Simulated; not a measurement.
Es3+, 96 electrons, occupied as [Rn] 5f9.5 7p0.5 (fractional occupations, a model configuration). All-electron calculation, Dirac Kohn-Sham, BLYP, spin-unpolarised, spherical densities, point nucleus; open shells are shared between the two j in proportion to 2j + 1. Program: a radial shooting solver on a logarithmic mesh with Libxc functionals.

Normalised radial functions P(r) = r R(r) (large component), r in bohr:

r,6p1/2,5f5/2,7p3/2
0.0006981,0.0133,0.0000,0.0004
0.0009613,0.0172,0.0000,0.0007
0.001324,0.0225,0.0000,0.0012
0.001823,0.0298,0.0000,0.0021
0.002511,0.0399,0.0000,0.0036
0.00343,0.0533,0.0000,0.0062
0.004724,0.0722,0.0000,0.0105
0.006505,0.0973,0.0001,0.0174
0.008958,0.1287,0.0002,0.0277
0.01234,0.1634,0.0006,0.0419
0.01699,0.1920,0.0016,0.0586
0.0234,0.1950,0.0047,0.0726
0.03222,0.1441,0.0132,0.0730
0.04437,0.0178,0.0345,0.0452
0.0611,-0.1585,0.0833,-0.0163
0.08348,-0.2705,0.1762,-0.0838
0.115,-0.1664,0.3270,-0.0957
0.1583,0.1636,0.4934,-0.0006
0.218,0.3783,0.5489,0.1260
0.3002,0.0890,0.3316,0.1013
0.4135,-0.4490,-0.1836,-0.1004
0.5694,-0.4361,-0.7586,-0.2028
0.7841,0.2961,-1.0456,0.0053
1.08,0.9420,-0.9382,0.2933
1.487,0.9242,-0.6228,0.2805
2.048,0.5012,-0.3149,-0.0933
2.798,0.1602,-0.1202,-0.5064
3.853,0.0254,-0.0295,-0.6043
5.306,0.0016,-0.0039,-0.3551
7.307,0.0000,-0.0002,-0.0985
10.06,0.0000,0.0000,-0.0107

6p1/2: eigenvalue -66.770 eV, 4 radial nodes at r = 0.0459, 0.137, 0.316, 0.701 bohr, <r> = 1.39 bohr, 90 % of the charge inside 1.99 bohr. 5f5/2: eigenvalue -38.420 eV, 1 radial node at r = 0.374 bohr, <r> = 1.06 bohr, 90 % of the charge inside 1.67 bohr. 7p3/2: eigenvalue -17.907 eV, 5 radial nodes at r = 0.0568, 0.159, 0.358, 0.780, 1.92 bohr, <r> = 3.78 bohr, 90 % of the charge inside 5.33 bohr.

Time and hardware: the calculation behind this needed 0.23 s on one thread of Arm Neoverse V2. The host was shared with other jobs, which can slow a run.
